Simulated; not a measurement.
# Worked example: C2H4ClF + CH2BrI → C2H4ClI + CH2BrF

Species: C2H4ClF (1-chloro-1-fluoroethane) `CC(F)Cl`, singlet; CH2BrI (bromoiodomethane) `BrCI`, singlet; C2H4ClI `CC(Cl)I`, singlet; CH2BrF (bromofluoromethane) `FCBr`, singlet. The partners trade F for I; both sit on C, so the bond types are kept.

Shapes, held fixed at every level: PBE0-D4/def2-TZVP. Programs: an electronic-structure code. The zero-point and thermal change to 298 K, harmonic and unscaled (PBE0-D4/def2-TZVP), is +0.9 kJ/mol.

At CCSD(T)/def2-TZVPP; 1 Eh = 2625.50 kJ/mol:

```
species   energy (Eh)
C2H4ClF   -637.942376
 CH2BrI  -2909.076229
C2H4ClI   -835.340602
 CH2BrF  -2711.672087
```

Work out ΔH(298 K) of the reaction at this level.


1. Products less reactants: (-835.340602) + (-2711.672087) − [(-637.942376) + (-2909.076229)] = 0.005916 Eh = +15.5 kJ/mol.
2. With the thermal change: +15.5 + (+0.9) = +16.4 kJ/mol.

Other levels give +17.3 (B2PLYP/def2-TZVPP) to +23.8 kJ/mol (HF/def2-SVP). No measured value is set beside it here. For atoms past krypton def2 sets carry core potentials with scalar relativity. Relativity is left out for Br unless named. Correlated rows may include outer-core shells of Br, I, which these sets cover unevenly.

Timing: 24 timed runs behind this (inputs of 5 to 8 atoms) took 0.7 s to 1.7 min of wall time each (median 4.3 s), on 2 to 4 threads (processor not recorded). Among them: CCSD(T)/def2-SVP single point (4 runs), 0.7 to 3.7 s each; PBE0-D4/def2-TZVP vibrational analysis (4 runs), 14 to 94 s each. Each time covers all that its run computed. The program was a development build.
